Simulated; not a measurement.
Nudged elastic band run: C₂H₅AlFNS

input.yaml

```yaml
crystal:
  periodic: [false, false, false]
  atoms:
    - { symbol: C, position_ang: [-1.696779, 0.441706, -0.934139] }
    - { symbol: S, position_ang: [-1.116165, 0.547619, 0.778866] }
    - { symbol: C, position_ang: [0.333382, -0.507507, 0.695838] }
    - { symbol: F, position_ang: [-0.063498, -1.794767, 0.371687] }
    - { symbol: "N", position_ang: [1.467201, -0.082767, -0.08483] }
    - { symbol: Al, position_ang: [2.009184, -0.091683, 1.577047] }
    - { symbol: H, position_ang: [-1.84515, -0.610216, -1.214831] }
    - { symbol: H, position_ang: [-0.996507, 0.924232, -1.633215] }
    - { symbol: H, position_ang: [-2.660561, 0.966559, -0.986471] }
    - { symbol: H, position_ang: [1.403982, 0.034777, -1.091647] }
    - { symbol: H, position_ang: [3.230412, 0.114948, 2.542296] }
basis:
  gaussian: { orbitals: def2-SVP }
hamiltonian:
  xc: pbe0
  dispersion: d4
neb:
  order_check: false
  images: 7
  f_tol: 0.05
  max_iterations: 45
  final_atoms:
    - { symbol: C, position_ang: [-1.19713417, 0.619186, -1.46736676] }
    - { symbol: S, position_ang: [-1.13969892, 0.69866303, 0.17963194] }
    - { symbol: C, position_ang: [0.18415937, -0.49798378, 0.77078327] }
    - { symbol: F, position_ang: [-0.3971403, -1.75123667, 0.77269806] }
    - { symbol: "N", position_ang: [1.32706926, -0.3614865, -0.06180813] }
    - { symbol: Al, position_ang: [1.8806694, -0.04470439, 1.57305323] }
    - { symbol: H, position_ang: [-1.4790476, -0.29729587, -1.98649709] }
    - { symbol: H, position_ang: [-1.25136541, 1.58633738, -1.96409382] }
    - { symbol: H, position_ang: [-2.13701214, -0.04622825, 0.79191541] }
    - { symbol: H, position_ang: [1.17680213, -0.30371919, -1.07313182] }
    - { symbol: H, position_ang: [3.09819939, 0.34136924, 2.48541671] }
  initial_path:
    images:
      - { positions_ang: [[-1.696779, 0.441706, -0.934139], [-1.116165, 0.547619, 0.778866], [0.333382, -0.507507, 0.695838], [-0.063498, -1.794767, 0.371687], [1.467201, -0.082767, -0.08483], [2.009184, -0.091683, 1.577047], [-1.84515, -0.610216, -1.214831], [-0.996507, 0.924232, -1.633215], [-2.660561, 0.966559, -0.986471], [1.403982, 0.034777, -1.091647], [3.230412, 0.114948, 2.542296]] }
      - { positions_ang: [[-1.70588171, 0.39156256, -0.96643107], [-1.13314599, 0.58192888, 0.73150996], [0.32468452, -0.46038195, 0.63168375], [0.01202483, -1.76008293, 0.32526803], [1.44126421, 0.01526133, -0.16205019], [1.96119367, -0.00914188, 1.5598676], [-1.86893535, -0.65850051, -1.20155245], [-0.99752119, 0.84787442, -1.68676132], [-2.64064911, 1.04452347, -0.7606018], [1.539042, -0.07823247, -1.02130575], [3.13342512, 0.02809007, 2.57097426]] }
      - { positions_ang: [[-1.71498443, 0.34141912, -0.99872314], [-1.15012698, 0.61623877, 0.68415391], [0.31598705, -0.4132569, 0.56752951], [0.08754766, -1.72539886, 0.27884905], [1.41532742, 0.11328965, -0.23927039], [1.91320335, 0.07339924, 1.5426882], [-1.89272071, -0.70678503, -1.1882739], [-0.99853539, 0.77151685, -1.74030764], [-2.62073721, 1.12248794, -0.53473261], [1.67410201, -0.19124193, -0.95096451], [3.03643824, -0.05876785, 2.59965251]] }
      - { positions_ang: [[-1.72408714, 0.29127568, -1.0310152], [-1.16710797, 0.65054865, 0.63679787], [0.30728957, -0.36613185, 0.50337526], [0.16307049, -1.69071479, 0.23243008], [1.38939062, 0.21131798, -0.31649058], [1.86521302, 0.15594036, 1.52550879], [-1.91650606, -0.75506954, -1.17499534], [-0.99954958, 0.69515927, -1.79385397], [-2.60082532, 1.20045242, -0.30886341], [1.80916201, -0.3042514, -0.88062326], [2.93945136, -0.14562578, 2.62833077]] }
      - { positions_ang: [[-1.73318986, 0.24113223, -1.06330727], [-1.18408896, 0.68485854, 0.58944183], [0.29859209, -0.3190068, 0.43922102], [0.23859332, -1.65603072, 0.1860111], [1.36345383, 0.3093463, -0.39371078], [1.8172227, 0.23848148, 1.50832939], [-1.94029142, -0.80335405, -1.16171679], [-1.00056378, 0.61880169, -1.84740029], [-2.58091342, 1.27841689, -0.08299422], [1.94422202, -0.41726086, -0.81028201], [2.84246448, -0.23248371, 2.65700902]] }
      - { positions_ang: [[-1.59917594, 0.33564568, -1.16432214], [-1.17299145, 0.68830966, 0.48698936], [0.26998391, -0.36375104, 0.52211158], [0.07965991, -1.67983221, 0.33268284], [1.35435769, 0.1416381, -0.31073512], [1.83308437, 0.16768501, 1.52451035], [-1.82498046, -0.67683951, -1.36791187], [-1.06326419, 0.86068561, -1.87657367], [-2.4699381, 0.9472556, 0.13573319], [1.75236705, -0.38887544, -0.87599446], [2.90639821, -0.08902047, 2.61411094]] }
      - { positions_ang: [[-1.46516202, 0.43015912, -1.26533701], [-1.16189394, 0.69176078, 0.38453688], [0.24137573, -0.40849529, 0.60500215], [-0.07927349, -1.7036337, 0.47935458], [1.34526155, -0.0260701, -0.22775945], [1.84894605, 0.09688854, 1.54069131], [-1.70966951, -0.55032496, -1.57410694], [-1.1259646, 1.10256953, -1.90574706], [-2.35896278, 0.61609432, 0.35446059], [1.56051207, -0.36049002, -0.94170691], [2.97033193, 0.05444277, 2.57121286]] }
      - { positions_ang: [[-1.33114809, 0.52467256, -1.36635188], [-1.15079643, 0.69521191, 0.28208441], [0.21276755, -0.45323953, 0.68789271], [-0.2382069, -1.72743518, 0.62602632], [1.33616541, -0.1937783, -0.14478379], [1.86480772, 0.02609207, 1.55687227], [-1.59435855, -0.42381041, -1.78030202], [-1.18866501, 1.34445346, -1.93492044], [-2.24798746, 0.28493303, 0.573188], [1.3686571, -0.33210461, -1.00741936], [3.03426566, 0.19790601, 2.52831479]] }
      - { positions_ang: [[-1.19713417, 0.619186, -1.46736676], [-1.13969892, 0.69866303, 0.17963194], [0.18415937, -0.49798378, 0.77078327], [-0.3971403, -1.75123667, 0.77269806], [1.32706926, -0.3614865, -0.06180813], [1.8806694, -0.04470439, 1.57305323], [-1.4790476, -0.29729587, -1.98649709], [-1.25136541, 1.58633738, -1.96409382], [-2.13701214, -0.04622825, 0.79191541], [1.17680213, -0.30371919, -1.07313182], [3.09819939, 0.34136924, 2.48541671]] }
```

Launched with:

```bash
$ dft run input.yaml --threads 2 --pin off --max-ram 3072MiB --backend cpu --events-out ev --progress --plain --runs-dir out
```

Output, in part (warnings, iteration lines):

```
NEB end point (image 0): max|allowed force component| = 1.509e-2 eV/Å (the criterion of neb.relax_end_points is 1.000e-2)
NEB end point (image 8): max|allowed force component| = 1.600e-2 eV/Å (the criterion of neb.relax_end_points is 1.000e-2)
NEB iter   1: max|band force component| = 1.735e1 eV/Å  barrier→ = 7.0129 eV  barrier← = 4.4309 eV  Δτ_max = 0.2000 Å  (268 SCF iters)
NEB iter   2: max|band force component| = 4.077e0 eV/Å  barrier→ = 4.1809 eV  barrier← = 1.5989 eV  Δτ_max = 0.2000 Å  (231 SCF iters)
NEB iter   3: max|band force component| = 4.849e0 eV/Å  barrier→ = 3.6263 eV  barrier← = 1.0443 eV  Δτ_max = 0.1004 Å  (224 SCF iters)
NEB iter   4: max|band force component| = 2.028e0 eV/Å  barrier→ = 3.4171 eV  barrier← = 0.8351 eV  Δτ_max = 0.1981 Å  (219 SCF iters)
NEB iter   5: max|band force component| = 2.107e0 eV/Å  barrier→ = 3.2534 eV  barrier← = 0.6714 eV  Δτ_max = 0.1985 Å  (220 SCF iters)
NEB iter   6: max|band force component| = 1.694e0 eV/Å  barrier→ = 3.3172 eV  barrier← = 0.7352 eV  Δτ_max = 0.1989 Å  (220 SCF iters)
NEB iter   7: max|band force component| = 1.402e0 eV/Å  barrier→ = 3.5433 eV  barrier← = 0.9613 eV  Δτ_max = 0.1996 Å  (215 SCF iters)
NEB iter   8: max|band force component| = 6.337e-1 eV/Å  barrier→ = 3.7470 eV  barrier← = 1.1650 eV  Δτ_max = 0.1978 Å  (213 SCF iters)
NEB iter   9: max|band force component| = 7.264e-1 eV/Å  barrier→ = 3.7193 eV  barrier← = 1.1373 eV  Δτ_max = 0.1002 Å  (212 SCF iters)
NEB iter  10: max|band force component| = 8.778e-1 eV/Å  barrier→ = 3.7694 eV  barrier← = 1.1874 eV  CI = image 5  Δτ_max = 0.0997 Å  (217 SCF iters)
NEB iter  11: max|band force component| = 7.859e-1 eV/Å  barrier→ = 3.7443 eV  barrier← = 1.1623 eV  CI = image 5  Δτ_max = 0.2000 Å  (215 SCF iters)
NEB iter  12: max|band force component| = 3.621e-1 eV/Å  barrier→ = 3.7553 eV  barrier← = 1.1733 eV  CI = image 5  Δτ_max = 0.1958 Å  (212 SCF iters)
NEB iter  13: max|band force component| = 5.667e-1 eV/Å  barrier→ = 3.7668 eV  barrier← = 1.1848 eV  CI = image 5  Δτ_max = 0.0989 Å  (215 SCF iters)
NEB iter  14: max|band force component| = 2.517e-1 eV/Å  barrier→ = 3.7439 eV  barrier← = 1.1619 eV  CI = image 5  Δτ_max = 0.0455 Å  (216 SCF iters)
NEB iter  15: max|band force component| = 1.160e-1 eV/Å  barrier→ = 3.7392 eV  barrier← = 1.1572 eV  CI = image 5  Δτ_max = 0.0559 Å  (207 SCF iters)
NEB iter  16: max|band force component| = 1.454e-1 eV/Å  barrier→ = 3.7339 eV  barrier← = 1.1519 eV  CI = image 5  Δτ_max = 0.0281 Å  (203 SCF iters)
NEB iter  17: max|band force component| = 1.517e-1 eV/Å  barrier→ = 3.7298 eV  barrier← = 1.1478 eV  CI = image 5  Δτ_max = 0.0278 Å  (198 SCF iters)
NEB iter  18: max|band force component| = 1.279e-1 eV/Å  barrier→ = 3.7252 eV  barrier← = 1.1432 eV  CI = image 5  Δτ_max = 0.0280 Å  (198 SCF iters)
NEB iter  19: max|band force component| = 1.247e-1 eV/Å  barrier→ = 3.7208 eV  barrier← = 1.1388 eV  CI = image 5  Δτ_max = 0.0280 Å  (199 SCF iters)
NEB iter  20: max|band force component| = 1.055e-1 eV/Å  barrier→ = 3.7161 eV  barrier← = 1.1341 eV  CI = image 5  Δτ_max = 0.0550 Å  (193 SCF iters)
NEB iter  21: max|band force component| = 1.218e-1 eV/Å  barrier→ = 3.7082 eV  barrier← = 1.1262 eV  CI = image 5  Δτ_max = 0.0280 Å  (209 SCF iters)
NEB iter  22: max|band force component| = 2.911e-1 eV/Å  barrier→ = 3.7042 eV  barrier← = 1.1222 eV  CI = image 5  Δτ_max = 0.0140 Å  (208 SCF iters)
NEB iter  23: max|band force component| = 1.456e-1 eV/Å  barrier→ = 3.7022 eV  barrier← = 1.1202 eV  CI = image 5  Δτ_max = 0.0279 Å  (191 SCF iters)
NEB iter  24: max|band force component| = 2.195e-1 eV/Å  barrier→ = 3.6978 eV  barrier← = 1.1158 eV  CI = image 5  Δτ_max = 0.0280 Å  (201 SCF iters)
NEB iter  25: max|band force component| = 2.501e-1 eV/Å  barrier→ = 3.6938 eV  barrier← = 1.1118 eV  CI = image 5  Δτ_max = 0.0560 Å  (209 SCF iters)
NEB iter  26: max|band force component| = 3.485e-1 eV/Å  barrier→ = 3.6897 eV  barrier← = 1.1076 eV  CI = image 5  Δτ_max = 0.0559 Å  (212 SCF iters)
NEB iter  27: max|band force component| = 7.372e-1 eV/Å  barrier→ = 3.6833 eV  barrier← = 1.1013 eV  CI = image 5  Δτ_max = 0.0552 Å  (215 SCF iters)
NEB iter  28: max|band force component| = 9.584e-1 eV/Å  barrier→ = 3.6747 eV  barrier← = 1.0927 eV  CI = image 5  Δτ_max = 0.1127 Å  (210 SCF iters)
NEB iter  29: max|band force component| = 1.811e0 eV/Å  barrier→ = 3.6595 eV  barrier← = 1.0774 eV  CI = image 5  Δτ_max = 0.1124 Å  (213 SCF iters)
NEB iter  30: max|band force component| = 2.757e0 eV/Å  barrier→ = 3.6320 eV  barrier← = 1.0500 eV  CI = image 5  Δτ_max = 0.1121 Å  (217 SCF iters)
NEB iter  31: max|band force component| = 1.891e0 eV/Å  barrier→ = 3.5976 eV  barrier← = 1.0156 eV  CI = image 5  Δτ_max = 0.1119 Å  (211 SCF iters)
NEB iter  32: max|band force component| = 2.710e0 eV/Å  barrier→ = 3.5576 eV  barrier← = 0.9756 eV  CI = image 5  Δτ_max = 0.0560 Å  (202 SCF iters)
NEB iter  33: max|band force component| = 1.016e0 eV/Å  barrier→ = 3.5346 eV  barrier← = 0.9526 eV  CI = image 5  Δτ_max = 0.1121 Å  (215 SCF iters)
NEB iter  34: max|band force component| = 7.473e-1 eV/Å  barrier→ = 3.4766 eV  barrier← = 0.8946 eV  CI = image 5  Δτ_max = 0.1124 Å  (216 SCF iters)
NEB iter  35: max|band force component| = 7.754e-1 eV/Å  barrier→ = 3.4026 eV  barrier← = 0.8206 eV  CI = image 5  Δτ_max = 0.2000 Å  (218 SCF iters)
NEB iter  36: max|band force component| = 1.298e0 eV/Å  barrier→ = 3.1865 eV  barrier← = 0.6045 eV  CI = image 5  Δτ_max = 0.2000 Å  (219 SCF iters)
NEB iter  37: max|band force component| = 1.995e0 eV/Å  barrier→ = 2.8800 eV  barrier← = 0.2979 eV  CI = image 5  Δτ_max = 0.0997 Å  (221 SCF iters)
NEB iter  38: max|band force component| = 1.208e0 eV/Å  barrier→ = 2.6926 eV  barrier← = 0.1105 eV  CI = image 5  Δτ_max = 0.1979 Å  (210 SCF iters)
NEB iter  39: max|band force component| = 1.348e0 eV/Å  barrier→ = 2.4141 eV  barrier← = -0.1679 eV  CI = image 5  Δτ_max = 0.1011 Å  (220 SCF iters)
NEB iter  40: max|band force component| = 1.482e0 eV/Å  barrier→ = 2.3332 eV  barrier← = -0.2488 eV  CI = image 5  Δτ_max = 0.1013 Å  (218 SCF iters)
NEB iter  41: max|band force component| = 1.567e0 eV/Å  barrier→ = 2.3002 eV  barrier← = -0.2818 eV  CI = image 5  Δτ_max = 0.2000 Å  (217 SCF iters)
NEB iter  42: max|band force component| = 4.446e0 eV/Å  barrier→ = 2.3335 eV  barrier← = -0.2485 eV  CI = image 7  Δτ_max = 0.1007 Å  (227 SCF iters)
NEB iter  43: max|band force component| = 4.217e0 eV/Å  barrier→ = 2.3613 eV  barrier← = -0.2207 eV  CI = image 7  Δτ_max = 0.2000 Å  (214 SCF iters)
NEB iter  44: max|band force component| = 2.464e0 eV/Å  barrier→ = 2.5460 eV  barrier← = -0.0360 eV  CI = image 5  Δτ_max = 0.2000 Å  (221 SCF iters)
NEB iter  45: max|band force component| = 4.035e0 eV/Å  barrier→ = 2.3493 eV  barrier← = -0.2327 eV  CI = image 7  Δτ_max = 0.2000 Å  (217 SCF iters)
Error: NEB band did not converge after 45 iterations: max|band force component| = 4.04e0 eV/Å (threshold 5.0e-2); raise `neb.max_iterations` in a new run, which can start from the last band evaluated (`neb.initial_path`, with `crystal.atoms` and `neb.final_atoms` set to its first and last images), …
```

The run ended unconverged. The band didn't meet its force threshold, so its energies are provisional: the largest band force was still 4.04 eV/Å, and over the last iterations the top stayed at 2.58 eV. Neighbouring images lie up to 2.9 Å apart, so the band is torn or far too coarse. Inner images lie below an end point, which means an intermediate or an end that isn't the lowest structure nearby. The orbitals stay closed-shell, which can raise the energy where a bond breaks towards radicals; this wasn't checked here.

Final band (atoms are numbered from 1 in the order of the input):

```tsv
image	path coordinate (Å)	energy (kcal/mol)	C1–H9 (Å)	S2–H9 (Å)
0	0.00	0.0	1.10	2.38
1	1.27	1.3	1.10	2.37
2	2.55	5.0	1.10	2.38
3	3.83	-23.5	1.10	2.42
4	5.16	-18.7	1.09	2.17
5	6.49	49.5	1.66	1.26
6	9.43	13.5	2.45	1.37
7	12.35	54.2	2.59	1.39
8	15.28	59.5	2.54	1.39
```

Time of the run: 32 min on 2 threads of Arm Neoverse N1, on a shared host, peak memory 0.32 GiB.
